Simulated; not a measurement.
Problem. Fr+, configuration [Rn] (the NIST ground configuration). Method: scalar-relativistic Kohn-Sham, PBE, spin-polarised, spherical densities, finite nucleus; Fermi nuclear charge, rms radius 5.6951 fm; computed with a radial shooting solver on a logarithmic mesh with Libxc functionals. Some entries of the table are withheld. Estimate them.

| orbital | occ. | eigenvalue (eV) | r(max) (bohr) | <1/r> (bohr^-1) |
|---|---|---|---|---|
| 1s | 2 | -101314.1 | 0.008955 | (1) |
| 2s | 2 | -18540.73 | 0.05254 | 26.21 |
| 2p | 6 | -15681.35 | 0.04426 | 22.50 |
| 3s | 2 | -4577.704 | 0.1483 | 9.697 |
| 3p | 6 | (2) | 0.1497 | 8.639 |
| 3d | 10 | -3009.222 | (3) | 8.065 |
| 4s | 2 | -1111.497 | 0.3317 | 4.207 |
| 4p | 6 | -847.4365 | 0.3519 | 3.747 |
| 4d | 10 | (4) | 0.3561 | 3.380 |
| 4f | 14 | -249.5246 | 0.3143 | 3.019 |
| 5s | 2 | -226.8456 | 0.7041 | 1.840 |
| 5p | 6 | -148.8712 | 0.7826 | 1.588 |
| 5d | 10 | -62.9352 | 0.9070 | 1.272 |
| 6s | 2 | -33.6984 | (5) | 0.7376 |
| 6p | 6 | -17.4178 | 1.935 | 0.5705 |

Solution. 
(1) 1s <1/r> (bohr^-1): 111.3
(2) 3p eigenvalue (eV): -3771.363
(3) 3d r(max) (bohr): 0.1221
(4) 4d eigenvalue (eV): -560.7334
(5) 6s r(max) (bohr): 1.580

Time and hardware: the calculation behind this needed 0.31 s of wall time on one thread (processor not recorded).
